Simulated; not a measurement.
## Ligand exchange: C2H5BrMg + NaOH → C2H6MgO + NaBr

Species: C2H5BrMg `C[CH2][Mg][Br]`, singlet; NaOH `[OH][Na]`, singlet; C2H6MgO `C[CH2][Mg][OH]`, singlet; NaBr, singlet. The partners trade Br for OH: Mg–Br and Na–OH bonds give way to Mg–OH and Na–Br.

Shapes, held fixed at every level: PBE0-D4/def2-TZVP. Programs: an electronic-structure code. The zero-point and thermal change to 298 K, harmonic and unscaled (PBE0-D4/def2-TZVP), is +0.9 kJ/mol.

```json
{"level": "SPW92/def2-TZVPP", "kind": "LDA", "ΔH(298 K) (kJ/mol)": "-76.6", "less CCSD(T)/def2-TZVPP": "+3.6", "core time (sum over the molecules)": "9.4 s"}
{"level": "B3LYP-D4/def2-TZVPP", "kind": "global hybrid", "ΔH(298 K) (kJ/mol)": "-81.3", "less CCSD(T)/def2-TZVPP": "-1.1", "core time (sum over the molecules)": "29 s"}
{"level": "PBE0-D4/def2-TZVPP", "kind": "global hybrid", "ΔH(298 K) (kJ/mol)": "-80.2", "less CCSD(T)/def2-TZVPP": "0.0", "core time (sum over the molecules)": "19 s"}
{"level": "r2SCAN0-D4/def2-TZVPP", "kind": "global hybrid", "ΔH(298 K) (kJ/mol)": "-83.4", "less CCSD(T)/def2-TZVPP": "-3.2", "core time (sum over the molecules)": "30 s"}
{"level": "wB97M-V/def2-TZVPP", "kind": "range-separated hybrid", "ΔH(298 K) (kJ/mol)": "-82.2", "less CCSD(T)/def2-TZVPP": "-2.0", "core time (sum over the molecules)": "75 s"}
{"level": "B2PLYP/def2-TZVPP", "kind": "double hybrid", "ΔH(298 K) (kJ/mol)": "-80.9", "less CCSD(T)/def2-TZVPP": "-0.7", "core time (sum over the molecules)": "35 s"}
{"level": "MP2/def2-SVP", "kind": "perturbation theory", "ΔH(298 K) (kJ/mol)": "-92.8", "less CCSD(T)/def2-TZVPP": "-12.6", "core time (sum over the molecules)": "–"}
{"level": "CCSD(T)/def2-TZVPP", "kind": "coupled cluster or CI", "ΔH(298 K) (kJ/mol)": "-80.2", "less CCSD(T)/def2-TZVPP": "0.0", "core time (sum over the molecules)": "10 min"}
```

The highest level, CCSD(T)/def2-TZVPP, gives ΔH(298 K) = -80.2 kJ/mol; the levels span -92.8 to -76.6. The column of differences is taken from that level and isn't an error. No measured value is set beside it here. Relativity is left out for Br. Outer-core shells of Br, Mg, Na are correlated, in sets that cover them unevenly. Core time is wall time times threads, on shared x86 and Arm servers, and rough.

Timing: 36 timed runs behind this (inputs of 2 to 10 atoms) needed 0.31 s to 1.7 min of wall time each (median 2.3 s), on 2 to 4 threads of various AMD EPYC, Arm Neoverse and Intel Xeon processors (where recorded). Of these: PBE0-D4/def2-TZVPP single point (4 runs), 0.55 to 2.2 s each; B3LYP-D4/def2-TZVPP single point (4 runs), 0.65 to 3.6 s each; r2SCAN0-D4/def2-TZVPP single point (4 runs), 0.96 to 3.5 s each; wB97M-V/def2-TZVPP single point (4 runs), 2 to 8.5 s each; CCSD(T)/def2-TZVPP single point (4 runs), 1.1 to 82 s each; PBE0-D4/def2-TZVP vibrational analysis (4 runs), 5.5 s to 1.7 min each. The times give a sense of scale, and aren't a controlled comparison. Some hosts were shared, and the program was a development build.
